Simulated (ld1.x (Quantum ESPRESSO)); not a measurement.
## Configuration tests for magnesium (Mg) (TM)

- Element: Mg
- Generator: ld1.x (Quantum ESPRESSO) 7.5
- Type: norm-conserving Troullier–Martins (Kleinman–Bylander form)
- Functional: LDA (PZ)
- Relativity: scalar-relativistic
- Frozen core: [He]
- Valence charge: 10
- Reference configuration: 2s2 2p6 3s1 3p0 (charge +1)
- Partial waves: 2s (bound): rc 0.90 bohr; 2p (bound): rc 0.90 bohr
- Local potential: all-electron potential smoothed inside 0.90 bohr (lloc = -2)
- Core correction: Bessel-smoothed model core inside 0.85 bohr

Occupied shells without a wave of their own: 3s. They enter only through the test configuration that unscreens the potential, and ld1.x also counts them in the model core charge.

Energies are relative to the spin-unpolarised reference configuration 2s2 2p6 3s1 3p0; without spin polarisation the order of configurations can differ from experiment. Spin-polarised rows fill each open shell by Hund’s rule, majority spin first. The frozen-core shift is the all-electron ΔE with the core orbitals held at their reference shape minus the fully relaxed ΔE.

ld1.x takes every shell without a wave as core, so the model core holds the 3s electrons as well and exchange and correlation see them twice. This cancels in the reference configuration, but the file is broken for other ones, and its errors say nothing about a proper core correction.

```csv
valence configuration,charge,ΔE all-electron (eV),error AE − PS (meV),frozen-core shift (meV)
2s2 2p6 3s2 3p0,0,-8.074,-89,0.0
2s2 2p6 3s0 3p0,+2,15.048,-545,0.0
2s2 2p6 3s1.5 3p0,+0.5,-4.882,-7.6,0.0
2s2 2p6 3s0 3p2,0,-0.804,-317,0.0
2s2 2p6 3s1 3p1,0,-4.551,-168,0.0
2s1 2p6 3s2 3p0,+1,82.835,-41,+1.2
2s2 2p6 3s0 3p1,+1,4.391,-166,0.0
2s2 2p6 3s1 3p0 (spin-polarised),+1,-0.321,-107,0.0
2s2 2p6 3s1.5 3p0 (spin-polarised),+0.5,-4.939,-21,0.0
```

Cost: the calculation behind this took 2.7 s of wall time on one thread (processor not recorded).
